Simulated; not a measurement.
The numbers below are computed, except where a source is named.
Problem. Level of theory: scalar-relativistic Kohn-Sham, r2SCAN, spin-polarised, spherical densities, finite nucleus; open shells are filled with parallel spins first (spin-orbit coupling, left out, can overturn this in heavy ions); meta-GGA in the generalised Kohn-Sham scheme; Fermi nuclear charge, rms radius of each element as measured or else 0.836 A^(1/3) + 0.57 fm (a radial shooting solver on a logarithmic mesh with Libxc functionals). Each species is in its NIST ground configuration. Rank Tl+, Ac+, Pa+, U+, Po+, Bi+, Th+, Ra+, Pb+, At+, Rn+, Fr+ by Delta-SCF ionisation energy (eV), largest first.

Solution. Fr+ 22.196, Tl+ 20.383, Rn+ 19.875, Po+ 18.173, At+ 17.255, Bi+ 15.995, Pb+ 13.517, Pa+ 12.110, Th+ 11.471, Ac+ 11.323, U+ 10.641, Ra+ 9.974.

Timing: 24 timed runs behind this took 0.26 to 0.33 s of wall time each (median 0.29 s), on one thread (processor not recorded).
